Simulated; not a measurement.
Results of a calculation; reference values are marked as such.
Species: Cu26+. Configuration: [He] 2s1 (the NIST ground configuration).

Level of theory: non-relativistic Kohn-Sham, TPSS, spin-polarised, spherical densities, point nucleus; open shells are filled with parallel spins first; meta-GGA in the generalised Kohn-Sham scheme (a radial shooting solver on a logarithmic mesh with Libxc functionals).

Energy parts (hartree):
part                       energy
total                  -916.94608
kinetic                 916.88863
electron-nucleus      -1862.65799
Hartree                  49.51307
exchange-correlation    -20.68979

Orbitals (lengths in bohr, moments of r in powers of bohr):
\begin{tabular}{lrrr}
orbital & occ. & eigenvalue (hartree) & <r^2> \\ \hline
1s up & 1 & -390.8578 & 0.003681 \\
1s down & 1 & -390.5830 & 0.003681 \\
2s up & 1 & -92.38784 & 0.05445 \\
\end{tabular}

The highest occupied level is 2s up at -2514.0 eV. Spin moment in Bohr magnetons: 1. Summed over all electrons, <r^2> = 0.06181 bohr^2, which gives a Langevin (diamagnetic) susceptibility term of -0.049 x 10^-6 cm^3/mol. Virial ratio -V/T = 2.00006.

Timing: the calculation behind this took 0.2 s of wall time on one thread (processor not recorded).
